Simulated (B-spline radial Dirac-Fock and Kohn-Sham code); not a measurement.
# Electron momentum distribution of Cf⁸⁴⁺: Compton profiles

System: the Cf⁸⁴⁺ ion, configuration [Ne] 3s2 3p2.

Method: the impulse approximation on relativistic Hartree-Fock (Dirac-Fock) wave functions, averaged over the configuration. Computed with a B-spline atomic structure program. pz is in atomic units of momentum; subshell profiles are per electron, for a selection of subshells; open shells are spread over both j values by their weights.

```
 pz   J total   J 2p3/2   J 3p1/2   J 3p3/2
  0    0.2956    0.0139    0.0281    0.0312
0.8    0.2948    0.0139    0.0281    0.0312
  1    0.2943    0.0139    0.0281    0.0312
1.2    0.2938    0.0139    0.0281    0.0312
1.4    0.2932    0.0139    0.0281    0.0312
1.6    0.2924    0.0139    0.0281    0.0312
1.8    0.2916    0.0139    0.0281    0.0312
  2    0.2907    0.0139    0.0281    0.0312
2.5    0.2880    0.0139    0.0281    0.0311
  3    0.2848    0.0139    0.0280    0.0311
  4    0.2769    0.0139    0.0279    0.0309
  5    0.2673    0.0139    0.0277    0.0304
  7    0.2444    0.0138    0.0266    0.0287
 10    0.2066    0.0137    0.0233    0.0238
 15    0.1530    0.0130    0.0146    0.0127
 20    0.1182    0.0116   0.00684   0.00498
 30   0.07537   0.00794   0.00146   0.00174
 40   0.04635   0.00459   0.00122   0.00157
 60   0.01877   0.00127  0.000725  0.000562
100  0.005247  0.000113  0.000124  4.80e-05
```

J(0) = 0.2956. The 3s1/2 subshell gives the largest part, 32 %.

Mean momentum ⟨p⟩ by subshell (a.u.): 1s1/2 127, 2s1/2 45.5, 2p1/2 58.4, 2p3/2 45.2, 3s1/2 24.2, 3p1/2 28.5, 3p3/2 24.7.
